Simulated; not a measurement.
`OC1CB1F` + H₂ → `FB1CC1` + H₂O at 700 K and 1 bar (hydrogenolysis of a C–O bond).

Isolated molecules relaxed with PBE0-D4/def2-TZVP; ΔE leaves out vibrations. CCSD(T)/CBS adds triple-zeta CCSD(T) − MP2 to the extrapolated MP2 energy (def2 sets, frozen cores). This one scheme is used for every species. Each species was taken in one conformer, which may not be the lowest.

```csv
species,CCSD(T)/CBS energy (Eh),H − E (kJ/mol),S (J/(mol·K))
`OC1CB1F`,-278.25632,230.5,408.3
H₂,-1.17544,46.8,155.3
`FB1CC1`,-203.10011,206.8,354.7
H₂O,-76.37941,80.5,218.4
```

H − E and S are ideal-gas, rigid-rotor, harmonic terms from PBE0-D4/def2-TZVP, for one conformer and one mirror image of each species. For small species the MP2-based limit differs from directly extrapolated CCSD(T) by up to some mEh (0.8 for H₂); such offsets cancel only in part. 1 Eh = 2625.50 kJ/mol, R = 8.31446 J/(mol·K).

Q: By hand: ΔE, ΔH, ΔS and ΔG.

A: ΔE = (-203.10011) + (-76.37941) − (-278.25632) − (-1.17544) = -0.04776 Eh = -125.4 kJ/mol. Δ(H − E) = 206.8 + 80.5 − 230.5 − 46.8 = 10.0, so ΔH = -115.4 kJ/mol. ΔS = 354.7 + 218.4 − 408.3 − 155.3 = 9.5 J/(mol·K). ΔG = -115.4 − 700 × (9.5)/1000 = -122.1 kJ/mol.

Q: By hand: the equilibrium constant, and the temperature at which ΔG would vanish if ΔH and ΔS stayed fixed.

A: log₁₀ K = −ΔG/(RT ln 10) = 9.1. ΔH and −TΔS have one sign here, so there is no such temperature.

The number of gas molecules stays the same, so ΔS is small and ΔH decides. A doubt of 5 kJ/mol in ΔE shifts log₁₀ K by 0.4 here. Other conformers and mirror images would add mixing entropy, several J/(mol·K) or more a flexible species. These are equilibria of isolated gas molecules and say nothing of rates. Largest T1 diagnostic: 0.012 (customary marks: 0.02 for closed shells, 0.045 for open ones).

ΔS is within the doubt of such terms, so its sign, and with it that verdict, could turn.

Wall times of runs on species here (2 to 9 atoms): PBE0-D4/def2-TZVP relaxation (4 runs), 0.15 to 40 s each; PBE0-D4/def2-TZVP vibrational analysis (4 runs), 0.15 s to 2.4 min each. They ran on 2 threads of Arm Neoverse V1 (where recorded). Some hosts were shared, and the program was a development build.
